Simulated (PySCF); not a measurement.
Numbering as in the mapped SMILES `[CH3:1][C:2](=[S:3])[GeH2:4][SH:5]` (H(Xn): hydrogen on atom n).

Geometry: PBE0-D3(BJ)/def2-SVP; GIAO shifts from PySCF 2.14, gas phase, non-relativistic, averaged over equivalent atoms.

At PBE0/cc-pVDZ (121 basis functions, 14 s wall time on 1 thread of an Arm Neoverse V1, shared host):
```csv
atoms,δ (ppm)
C2,307.3
C1,45.7
S3,1234.9
S5,-196.7
Ge4,-99.3
H(Ge4),5.15
H(C1),3.56
H(S5),0.19
```

δ = σ(ref) − σ, references computed at the same level: 13C (σref 196.75), 1H (σref 31.29) against TMS; CS2 for 33S (σref 548.96); 73Ge (σref 1543.14) against GeMe4.

**Question.** Predict the values at BLYP/pcSseg-1 on the same geometry.

**Answer.** 
```csv
atoms,δ at BLYP/pcSseg-1,change
C2,317.7,+10.4
C1,48.7,+3.0
S3,1356.4,+121.5
S5,-164.5,+32.2
Ge4,-131.8,-32.5
H(Ge4),5.15,+0.00
H(C1),3.62,+0.06
H(S5),0.39,+0.20
```

δ = σ(ref) − σ, references computed at the same level: 13C (175.31 ppm), 1H (31.36 ppm) vs TMS; CS2 for 33S (481.97 ppm); 73Ge (1234.46 ppm) vs GeMe4.

The largest change is at S3 (thione sulfur). Cost: 153 basis functions, 21 s wall time on 1 thread of an Arm Neoverse V1, shared host.

Relativistic effects, spin–orbit coupling among them, are left out; they matter for Ge and for the light atoms bonded to it.
